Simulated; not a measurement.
Reactions of GeH8OSi2, SMILES `[OH][GeH2][SiH2][SiH3]`.

Computed with an electronic-structure code on PBE0-D4/def2-TZVP structures; ΔE is electronic, products minus reactants. CCSD(T)/CBS is the MP2 limit (def2-TZVPP, def2-QZVPP) plus CCSD(T) − MP2 in def2-TZVPP, frozen cores. This one scheme is used for every species. Functionals use def2-TZVPP. Elements past krypton have def2 core potentials. For Ge, Sn outer-core shells are correlated without core-valence functions, which leaves a few kJ/mol of doubt a bond. Scalar relativity is left out up to krypton. One conformer a species, not always the lowest.

```tsv
reaction	CCSD/CBS(def2) (kJ/mol)	ωB97X-V (kJ/mol)	CCSD(T)/CBS(def2) (kJ/mol)
`[OH][GeH2][SiH2][SiH3]` + `CSBO` → `CSBO[SiH3]` + `[OH][GeH2][SiH3]`	-83	-77	-80
`[OH][GeH2][SiH2][SiH3]` + `[NH2][Zn][OH]` → `[NH2][Zn][O][SiH3]` + `[OH][GeH2][SiH3]`	-105	-99	-100
`[OH][GeH2][SiH2][SiH3]` + silanol → `[OH][GeH2][O][SiH3]` + disilane	-45	-46	-42
`[OH][GeH2][SiH2][SiH3]` + `[OH][SnH3]` → `[SiH3][O][SnH3]` + `[OH][GeH2][SiH3]`	-101	-95	-97
`[OH][GeH2][SiH2][SiH3]` + `O=CO` → `O=CO[SiH2][SiH3]` + `[OH][GeH3]`	-59	-58	-57
`[OH][GeH2][SiH2][SiH3]` → `O[SiH]([SiH3])[GeH3]`	-58	-54	-56
`[OH][GeH2][SiH2][SiH3]` + `O[SiH2]S` → `[SiH3][SiH2]O[SiH2]S` + `[OH][GeH3]`	-79	-78	-76
`[OH][GeH2][SiH2][SiH3]` + H₂ → `[SiH3][SiH2][GeH3]` + H₂O	-12	-4	-8
`[OH][GeH2][SiH2][SiH3]` + `CCOCN` → `C[SiH2][GeH2][OH]` + `NCOC[SiH3]`	3	5	4
`[OH][GeH2][SiH2][SiH3]` → `[OH][GeH]([SiH3])[SiH3]`	-11	-8	-10
```

Largest T1 diagnostic: 0.017, for `[NH2][Zn][OH]`.

Wall times of runs on species here (2 to 14 atoms): PBE0-D4/def2-TZVPP single point (24 runs), 0.05 to 11 s each; MP2/def2-QZVPP single point (17 runs), 4.3 to 60 s each; PBE0-D4/def2-TZVP relaxation (24 runs), 0.15 s to 4 min each; PBE0-D4/def2-TZVP vibrational analysis (19 runs), 0.15 s to 5.6 min each. They ran on 2 to 4 threads of various AMD EPYC, Arm Neoverse and Intel Xeon processors (where recorded). Some hosts were shared, so the times are rough. The program was a development build.
